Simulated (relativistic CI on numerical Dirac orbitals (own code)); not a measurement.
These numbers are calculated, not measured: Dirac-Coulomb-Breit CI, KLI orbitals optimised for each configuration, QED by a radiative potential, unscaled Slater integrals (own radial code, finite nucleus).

Configurations in the expansion (outside the closed core [Ar] 3d10 4s2): 4p⁶4d¹⁰4f¹⁴, 4p⁶4d¹⁰4f¹³5s, 4p⁶4d¹⁰4f¹²5s², 4p⁶4d¹⁰4f¹³5p, 4p⁶4d¹⁰4f¹²5s5p, 4p⁶4d¹⁰4f¹²5p², 4p⁶4d¹⁰4f¹³5d, 4p⁶4d¹⁰4f¹²5s5d, 4p⁶4d⁹4f¹³5s², 4p⁶4d¹⁰4f¹²5p5d, 4p⁶4d⁹4f¹⁴5s, 4p⁶4d¹⁰4f¹³5f, 4p⁶4d⁹4f¹³5s5p, 4p⁶4d¹⁰4f¹³6s, 4p⁶4d¹⁰4f¹²5d², 4p⁶4d⁹4f¹⁴5p, 4p⁶4d¹⁰4f¹³6p, 4p⁶4d⁹4f¹³5p², 4p⁶4d¹⁰4f¹³5g, 4p⁶4d⁹4f¹³5s5d, 4p⁶4d¹⁰4f¹³6d, 4p⁵4d¹⁰4f¹³5s², 4p⁶4d⁸4f¹⁴5s², 4p⁶4d⁹4f¹³5p5d, 4p⁶4d⁹4f¹⁴5d, 4p⁶4d¹⁰4f¹³6f, 4p⁶4d¹⁰4f¹³7s, 4p⁶4d¹⁰4f¹³7p, 4p⁵4d¹⁰4f¹³5s5p, 4p⁶4d⁸4f¹⁴5s5p, 4p⁶4d⁹4f¹³5d², 4p⁵4d¹⁰4f¹⁴5s, 4p⁶4d⁹4f¹⁴5f, 4p⁵4d¹⁰4f¹³5p², 4p⁶4d⁸4f¹⁴5p², 4p⁵4d¹⁰4f¹³5s5d. Levels of other configurations are missing.

At this charge energies of transitions that change n are usually good to better than 1 %, and those within a shell (Δn = 0) to a few per cent.

Outline of the computed level scheme of Ac XXX. Lowest level of each configuration: 4p⁶4d¹⁰4f¹⁴ ¹S0 at 0.000 eV; 4p⁶4d¹⁰4f¹³5s ³F°4 at 119.594 eV; 4p⁶4d¹⁰4f¹³5p ³D3 at 182.205 eV; 4p⁶4d¹⁰4f¹²5s² ³H6 at 246.740 eV; 4p⁶4d¹⁰4f¹²5s5p ⁵G°6 at 301.734 eV.

Some strong electric-dipole decays among the lowest 45 levels: 4p⁶4d¹⁰4f¹³5p ³G5 → 4p⁶4d¹⁰4f¹³5s ³F°4 (2.7e+11 s⁻¹); 4p⁶4d¹⁰4f¹³5p ³G4 → 4p⁶4d¹⁰4f¹³5s ¹F°3 (2.7e+11 s⁻¹); 4p⁶4d¹⁰4f¹³5p ³D1 → 4p⁶4d¹⁰4f¹³5s ³F°2 (2.6e+11 s⁻¹); 4p⁶4d¹⁰4f¹³5p ¹D2 → 4p⁶4d¹⁰4f¹³5s ³F°3 (2.6e+11 s⁻¹); 4p⁶4d¹⁰4f¹³5p ³F2 → 4p⁶4d¹⁰4f¹³5s ³F°2 (2.2e+11 s⁻¹); 4p⁶4d¹⁰4f¹³5p ¹F3 → 4p⁶4d¹⁰4f¹³5s ³F°3 (2.2e+11 s⁻¹); 4p⁶4d¹⁰4f¹³5p ³F4 → 4p⁶4d¹⁰4f¹³5s ³F°4 (1.7e+11 s⁻¹); 4p⁶4d¹⁰4f¹³5p ³F3 → 4p⁶4d¹⁰4f¹³5s ¹F°3 (1.6e+11 s⁻¹).

LS names give the leading component of a level, which can be under half, so a name can repeat, a term be missing and a line seem to break the LS rules.

Timing: the run behind this needed 8.6 s (wall time) on one thread (processor not recorded).
